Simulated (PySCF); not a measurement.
This PySCF input asks for the NMR shieldings of `C[SiH2]C1=CC[SiH2][C@@H]1Br`, C5H11BrSi2; the geometry comes from GFN2-xTB.

```python
import basis_set_exchange as bse
import numpy as np
from pyscf import gto, dft
from pyscf.prop import nmr

atoms = """
C     2.847428    0.687419    0.746384
Si    1.875665   -0.794387    0.071459
C     0.047118   -0.343545   -0.095795
C    -0.461679    0.391057   -1.081236
C    -1.920126    0.743908   -1.097187
Si   -2.660467   -0.266664    0.336599
C    -0.919355   -0.773842    0.960092
Br   -0.491164    0.176627    2.653469
H     2.750032    1.549419    0.091913
H     2.495681    0.980456    1.731475
H     3.903832    0.449977    0.827585
H     1.977313   -1.943155    0.981759
H     2.358600   -1.173938   -1.263216
H     0.157338    0.753287   -1.890378
H    -2.354636    0.512334   -2.070573
H    -2.034111    1.822275   -0.963044
H    -3.403833    0.514757    1.319069
H    -3.389341   -1.455069   -0.113161
H    -0.788098   -1.821664    1.224425
"""
names = dict.fromkeys(["C", "Si", "Br", "H"], "pcSseg-1")
basis = {el: gto.basis.parse(bse.get_basis(n, elements=[el], fmt="nwchem")) for el, n in names.items()}
mol = gto.M(atom=atoms, basis=basis, charge=0, verbose=0)
mf = dft.RKS(mol, xc="PBE0")
mf.grids.level = 2
mf.grids.alignment = dft.numint.BLKSIZE   # the property module wants whole blocks of grid points
mf.conv_tol = 1e-9
mf.kernel()

calc = nmr.RKS(mf)   # GIAO
C = mf.mo_coeff
Co = C[:, mf.mo_occ > 0]
resp = mf.gen_response(singlet=True, hermi=2)
def vind(x):   # induced exchange potential for any number of trial vectors
    d = np.einsum("pi,xij,qj->xpq", C, 2 * x.reshape(-1, C.shape[1], Co.shape[1]), Co, optimize=True)
    return np.einsum("xpq,pi,qj->xij", resp(d - d.transpose(0, 2, 1)), C, Co, optimize=True).ravel()
mo1, _ = nmr.rhf.solve_mo1(calc, with_cphf=vind)
sigma = calc.kernel(mo1)
for i, s in enumerate(sigma):   # ppm
    w = np.linalg.eigvalsh((s + s.T) / 2)
    print("%2d %-2s iso %8.1f  s11 %8.1f  s22 %8.1f  s33 %8.1f" % (i, mol.atom_pure_symbol(i), w.mean(), *w))
```

Q: Give the expected output.

A: 
```
 0 C  iso    188.4  s11    182.7  s22    185.9  s33    196.5
 1 Si iso    394.5  s11    367.8  s22    398.0  s33    417.6
 2 C  iso     35.0  s11    -72.0  s22     28.3  s33    148.7
 3 C  iso     32.5  s11    -78.4  s22     42.7  s33    133.2
 4 C  iso    167.3  s11    150.9  s22    155.7  s33    195.3
 5 Si iso    367.7  s11    307.7  s22    377.7  s33    417.8
 6 C  iso    134.6  s11    107.5  s22    142.9  s33    153.4
 7 Br iso   2104.4  s11   1505.7  s22   1867.4  s33   2940.0
 8 H  iso     31.4  s11     27.0  s22     29.4  s33     37.7
 9 H  iso     30.9  s11     25.1  s22     30.9  s33     36.6
10 H  iso     31.5  s11     27.0  s22     27.5  s33     40.1
11 H  iso     27.2  s11     23.5  s22     26.7  s33     31.4
12 H  iso     27.2  s11     23.7  s22     25.5  s33     32.5
13 H  iso     25.2  s11     22.2  s22     24.5  s33     29.0
14 H  iso     29.8  s11     25.0  s22     27.1  s33     37.4
15 H  iso     29.6  s11     26.0  s22     26.3  s33     36.4
16 H  iso     27.1  s11     22.8  s22     26.6  s33     32.0
17 H  iso     27.1  s11     23.5  s22     24.4  s33     33.5
18 H  iso     27.3  s11     23.1  s22     25.3  s33     33.6
```

These numbers come from an equivalent density-fitted implementation of the same equations, which agrees with the script to about 0.01 ppm for H and up to a few tenths of a ppm for heavy atoms, so last digits may differ.

Relativistic effects, spin–orbit coupling among them, are left out; they matter for Br and for the light atoms bonded to it.

Size and cost of the density-fitted run: 229 basis functions, 110 s wall time on 1 thread of an Arm Neoverse N1, shared host; peak memory 1.1 GiB.
